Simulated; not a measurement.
All-electron atom: Fm9+ in [Rn] 5f5. Method: scalar-relativistic Kohn-Sham, PBEsol, spin-polarised, spherical densities, finite nucleus; open shells are filled with parallel spins first (spin-orbit coupling, left out, can overturn this in heavy ions); Fermi nuclear charge, rms radius 5.89 fm (estimated from 0.836 A^(1/3) + 0.57 fm); computed with a radial shooting solver on a logarithmic mesh with Libxc functionals.

Unscreened Slater integrals over Kohn-Sham orbitals (cm^-1). They are taken over the spin-up orbitals.

F0(6p,6p): 148670
F2(6p,6p): 82160
F0(6p,5f): 170000
F2(6p,5f): 74074
G2(6p,5f): 38730
G4(6p,5f): 30906
F0(6p,6s): 158960
G1(6p,6s): 100110
F0(6p,5d): 177860
F2(6p,5d): 64641
G1(6p,5d): 18494
G3(6p,5d): 18378
F0(5f,5f): 220260
F2(5f,5f): 113530
F4(5f,5f): 75885
F6(5f,5f): 56417
F0(5f,6s): 189770
G3(5f,6s): 52689
F0(5f,5d): 241790
F2(5f,5d): 122280
F4(5f,5d): 81399
G1(5f,5d): 150380
G3(5f,5d): 94434
G5(5f,5d): 68028
F0(6s,6s): 173270
F0(6s,5d): 201190
G2(6s,5d): 35301
F0(5d,5d): 272090
F2(5d,5d): 144350
F4(5d,5d): 98934

Derived for the open shells (J is the average intra-shell exchange parameter used in DFT+U). 5f: F4/F2 = 0.668, F6/F2 = 0.497, J = (286 F2 + 195 F4 + 250 F6)/6435 = 9537 cm^-1.

Time and hardware: the run behind this took 0.32 s (wall time) on one thread (processor not recorded).
